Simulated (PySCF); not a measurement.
Geometries of 3 isomers of C4H7BO, from PBE0-D3(BJ)/def2-SVP geometry optimisation, gas phase in PySCF. One conformer each, no zero-point energy, no frequencies.

Question: Which isomer lies lowest at this level?
A.
```xyz
13
angstrom
C      0.336    2.440    0.273
C     -0.090    1.312    0.102
B     -0.679   -0.104   -0.115
C     -2.230   -0.315   -0.228
O      0.132   -1.181   -0.204
C      1.532   -1.147   -0.106
H      0.710    3.437    0.424
H     -2.494   -1.367   -0.405
H     -2.648    0.304   -1.039
H     -2.725    0.026    0.696
H      1.912   -0.125    0.047
H      1.969   -1.560   -1.029
H      1.850   -1.780    0.737
```
B.
```xyz
13
angstrom
B     -1.239   -1.095   -0.825
C     -0.859    0.306   -0.295
C     -1.769    1.299   -0.408
O      0.257    0.581    0.443
C      1.354   -0.204    0.343
C      2.392   -0.069    1.168
H     -2.197   -1.172   -1.553
H     -0.648   -2.097   -0.506
H     -2.685    1.131   -0.975
H     -1.620    2.267    0.080
H      1.339   -0.939   -0.469
H      3.271   -0.700    1.035
H      2.381    0.668    1.973
```
C.
```xyz
13
angstrom
C      3.372    1.254   -0.070
C      2.439    0.481   -0.217
B      1.285   -0.489   -0.401
C     -0.183    0.005   -0.199
O     -1.137   -0.986   -0.433
C     -2.444   -0.556   -0.232
H      4.195    1.933    0.058
H      1.517   -1.638   -0.694
H     -0.346    0.901   -0.844
H     -0.256    0.414    0.838
H     -3.117   -1.401   -0.436
H     -2.616   -0.216    0.810
H     -2.718    0.281   -0.907
```

Answer: A. That is `CB(OC)C#C`, 46.4 kcal/mol below the next.

```
    SMILES                    atoms numbered as above      E (Eh)  relative (kcal/mol)  relative (kJ/mol)  dipole (D)
 C#CB(C)OC     [CH:1]#[C:2][B:3]([CH3:4])[O:5][CH3:6]  -256.21068                  0.0                0.0        1.41
BC(=C)OC=C  [BH2:1][C:2](=[CH2:3])[O:4][CH:5]=[CH2:6]  -256.13672                 46.4              194.2        0.73
   C#CBCOC      [CH:1]#[C:2][BH:3][CH2:4][O:5][CH3:6]  -256.12167                 55.9              233.7        1.92
```

As drawn, the lowest has a B–O bond, which the highest lacks.

Time and hardware: 3 timed runs behind this (PBE0-D3(BJ)/def2-SVP geometry optimisation; inputs of 13 atoms) took 25 to 50 s of wall time each, on one thread of Arm Neoverse V1 or Intel Xeon Platinum 8559C. The hosts were shared, so the times are rough.
